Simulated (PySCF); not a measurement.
**Substituent chemical shifts**

Parent skeleton `[CH2:1]=[CH:2][C:3]([F:4])([F:5])[F:6]`; one hydrogen on atom 1 is replaced by X. Hydrogens on one atom are averaged.

[PySCF 2.14: coordinates at the GFN2-xTB level; NMR shieldings at PBE0/pcSseg-1/GIAO; single conformer; equivalent nuclei averaged; non-relativistic; no solvent]

References, each an isolated molecule treated in the same way: TMS for ¹³C (186.93 ppm) and ¹H (31.72 ppm); ¹⁹F (170.95 ppm) against CFCl3.

Parent (X = H): C1 131.0, C2 135.8, C3 131.8, F4/F5/F6 -84.4, H(C1) 6.18, H(C2) 6.15 ppm. Effects are Δδ = δ(X) − δ(H), positive for deshielding.

Q: Give Δδ (ppm) for X = CHCl2, COOCH3, CH2NH2.

A: 
```tsv
X	SMILES	C1	C2	C3	F4/F5/F6	H(C1)	H(C2)
CHCl2	FC(F)(F)/C=C\C(Cl)Cl	+18.4	-9.2	-0.6	+13.6	+0.16	-0.25
COOCH3	COC(=O)/C=C/C(F)(F)F	+5.6	+6.6	+0.0	+1.3	+0.44	+0.95
CH2NH2	NC/C=C\C(F)(F)F	+24.3	-9.6	+0.7	+13.4	+0.09	-0.35
```

Q: Which position responds most, and to which substituents?

A: C1: from +5.6 ppm with COOCH3 to +24.3 ppm with CH2NH2.

Unscaled 19F shifts against computed CFCl3 carry errors that often reach 10 to 50 ppm.

Cost: 4 timed runs behind this (PBE0/pcSseg-1 NMR shielding; inputs of 9 to 15 atoms) needed 5.1 to 46 s of wall time each, on one thread (processor not recorded).
